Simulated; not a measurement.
Isoelectronic series with 4 electrons, all held in the configuration [He] 2s2, which need not be the ground one along the series. Method: scalar-relativistic Kohn-Sham, SCAN, spin-unpolarised, spherical densities, finite nucleus; meta-GGA in the generalised Kohn-Sham scheme; Fermi nuclear charge, rms radius of each element as measured or else 0.836 A^(1/3) + 0.57 fm; computed with a radial shooting solver on a logarithmic mesh with Libxc functionals. Total energies (hartree) and orbital eigenvalues (eV):

| ion | E (hartree) | 2s | 1s |
|---|---|---|---|
| Au75+ | -8480.5468 | -22433.27 | -90376.55 |
| Tl77+ | -8972.3078 | -23787.65 | -95624.20 |
| Bi79+ | -9483.2631 | -25198.82 | -101073.8 |
| At81+ | -10014.2568 | -26669.49 | -106733.9 |
| Fr83+ | -10565.7338 | -28201.70 | -112608.5 |
| Ac85+ | -11139.4152 | -29800.08 | -118715.8 |
| Pa87+ | -11735.7142 | -31466.85 | -125059.2 |
| Np89+ | -12355.8136 | -33205.86 | -131650.7 |
| Bk93+ | -13672.5852 | -36917.79 | -145629.6 |

Timing: 9 timed runs behind this took 0.04 s of wall time each, on one thread (processor not recorded).
